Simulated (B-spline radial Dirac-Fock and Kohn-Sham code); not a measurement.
## X-ray scattering factor of Te²⁰⁺

System: tellurium as Te²⁰⁺ in the configuration [Ar] 3d10 4s2 4p2.

The computed values come from a B-spline atomic structure program: relativistic Hartree-Fock (Dirac-Fock) wave functions, averaged over the configuration. f₀ is the Fourier transform of the spherical electron density, S the Waller-Hartree incoherent function, and s = sin θ/λ. The electron scattering factor follows from the Mott-Bethe formula f_e = 0.023934 Å⁻¹·(Z − f₀)/s².

```
s (Å⁻¹)      f₀       S  f_e (Å)
      0  32.000   0.000        –
   0.05  31.923   0.085  192.211
   0.06  31.889   0.122  133.705
   0.07  31.849   0.166   98.427
   0.09  31.751   0.273   59.831
   0.11  31.630   0.404   40.292
   0.14  31.405   0.645   25.148
   0.17  31.132   0.933   17.282
   0.21  30.696   1.383   11.562
   0.26  30.047   2.028    7.772
   0.32  29.142   2.887    5.343
    0.4  27.773   4.101    3.624
   0.49  26.100   5.469    2.582
   0.61  23.809   7.195    1.813
   0.75  21.245   9.030    1.309
   0.93  18.295  11.172    0.933
   1.15  15.240  13.530    0.665
   1.42  12.170  16.053    0.473
   1.76   9.245  18.713    0.330
   2.18   6.971  21.338    0.227
   2.69   5.570  23.711    0.154
   3.33   4.619  25.803    0.102
   4.12   3.651  27.560    0.068
```

f₀ starts at the number of electrons, 32, and has fallen to half at s ≈ 1.10 Å⁻¹. The sum of ⟨r²⟩ over the electrons is 4.201 bohr². For an ion f_e diverges as s goes to zero, because of the net charge.
